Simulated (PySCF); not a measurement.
**Relatives of 1,4-dibromobenzene: ionisation energy (adiabatic, 0 K with zero-point energy, eV)**

These are calculated values, ωB97X-D3(BJ)/ma-def2-TZVP in PySCF (grid level 2) at geometries from PBE0-D3(BJ)/def2-SVP. Zero-point energies come from unscaled PBE0-D3(BJ)/def2-SVP harmonic frequencies.

Starting point: 1,4-dibromobenzene, `Brc1ccc(Br)cc1` (C6H4Br2), 8.79.

```csv
molecule,value,change
"4-fluoroaniline, Nc1ccc(F)cc1 (C6H6FN)",7.61,-1.18
O=Cc1ccc(F)cc1 (C7H5FO),9.40,0.61
"4-fluorobenzonitrile, N#Cc1ccc(F)cc1 (C7H4FN)",9.54,0.75
```

Gas phase, one low conformer a species, no spin-orbit coupling; the best conformer of a species may have been missed, which can turn small differences round.

How does the value change on going from the starting point to `Cc1ccc(F)cc1` (C7H7F)?

It falls by 0.18 to 8.62.

Differences come from unrounded values, so a last digit can differ from that of the printed terms.

Timing: 5 timed runs behind this (inputs of 12 to 15 atoms) took 26 to 45 min of wall time each (median 33 min), on one thread of various AMD EPYC, Arm Neoverse and Intel Xeon processors. The hosts were shared, so the times are rough.
